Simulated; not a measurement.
Input:

```yaml
crystal:
  periodic: [false, false, false]
  atoms:
    - { symbol: W, position_ang: [0.0, 0.0, 0.0] }
    - { symbol: H, position_ang: [0.0, 0.0, 1.97] }
    - { symbol: H, position_ang: [1.72, 0.0, 0.0] }
    - { symbol: H, position_ang: [0.0, 1.72, 0.0] }
    - { symbol: H, position_ang: [-1.72, 0.0, 0.0] }
    - { symbol: H, position_ang: [0.0, -1.72, 0.0] }
    - { symbol: H, position_ang: [0.0, 0.0, -1.72] }
    - { symbol: O, position_ang: [0.0, 0.0, 3.28] }
    - { symbol: H, position_ang: [-0.5144, -0.8011, 3.6171] }
magnetization:
  spin_polarized: true
  initial_magnetization: 1
basis:
  gaussian: { orbitals: def2-SVP }
hamiltonian:
  xc: blyp
  dispersion: d4
relax:
  f_tol: 0.15
  max_steps: 25
  restrain:
    - { distance: [1, 7], at: 1.01, k: 30.0 }
    - { distance: [0, 1], at: 2.92, k: 30.0 }
output:
  orbitals: {}
```

Launched with:

```bash
$ dft run input.yaml --threads 2 --pin off --max-ram 3072MiB --backend cpu --events-out ev --progress --plain --runs-dir out
```

Hardware: 2 threads of Arm Neoverse V2, on a shared host.

Roughly how long does this run take, and how much memory?

72 s, with a peak of 0.19 GiB, for 25 ionic steps.
